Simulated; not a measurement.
The numbers below are computed, except where a source is named.
Species: Fm3+. Configuration: [Rn] 5f9 7p2 (not the ground configuration). Code: a radial shooting solver on a logarithmic mesh with Libxc functionals. Model: scalar-relativistic Kohn-Sham, PBE, spin-polarised, spherical densities, point nucleus; open shells are filled with parallel spins first (spin-orbit coupling, left out, can overturn this in heavy ions).

Unscreened Slater integrals over Kohn-Sham orbitals (eV). They are taken over the spin-up orbitals. Empty in this configuration: 6d.

| integral | value |
|---|---|
| F0(7p,7p) | 7.3043 |
| F2(7p,7p) | 4.1158 |
| F0(7p,5f) | 9.3226 |
| F2(7p,5f) | 1.7952 |
| G2(7p,5f) | 0.46179 |
| G4(7p,5f) | 0.42266 |
| F0(7p,6p) | 8.9648 |
| F2(7p,6p) | 2.5987 |
| G0(7p,6p) | 0.45944 |
| G2(7p,6p) | 0.65626 |
| F0(7p,6s) | 9.1690 |
| G1(7p,6s) | 0.84759 |
| F0(7p,6d) | 8.5142 |
| F2(7p,6d) | 3.4790 |
| G1(7p,6d) | 1.7469 |
| G3(7p,6d) | 1.4399 |
| F0(5f,5f) | 24.835 |
| F2(5f,5f) | 12.541 |
| F4(5f,5f) | 8.2669 |
| F6(5f,5f) | 6.0997 |
| F0(5f,6p) | 19.073 |
| F2(5f,6p) | 8.2635 |
| G2(5f,6p) | 4.8714 |
| G4(5f,6p) | 3.7157 |
| F0(5f,6s) | 21.931 |
| G3(5f,6s) | 6.5301 |
| F0(5f,6d) | 14.651 |
| F2(5f,6d) | 4.8348 |
| F4(5f,6d) | 2.5422 |
| G1(5f,6d) | 2.1979 |
| G3(5f,6d) | 1.8201 |
| G5(5f,6d) | 1.4249 |
| F0(6p,6p) | 16.659 |
| F2(6p,6p) | 9.1654 |
| F0(6p,6s) | 18.131 |
| G1(6p,6s) | 11.176 |
| F0(6p,6d) | 13.616 |
| F2(6p,6d) | 6.7272 |
| G1(6p,6d) | 7.4809 |
| G3(6p,6d) | 4.7355 |
| F0(6s,6s) | 20.317 |
| F0(6s,6d) | 14.258 |
| G2(6s,6d) | 3.7332 |
| F0(6d,6d) | 11.946 |
| F2(6d,6d) | 6.4425 |
| F4(6d,6d) | 4.3436 |

Derived for the open shells (J is the average intra-shell exchange parameter used in DFT+U). 5f: F4/F2 = 0.659, F6/F2 = 0.486, J = (286 F2 + 195 F4 + 250 F6)/6435 = 1.045 eV. 7p: J = F2/5 = 0.8232 eV.

The run behind this took 0.64 s on one thread (processor not recorded).
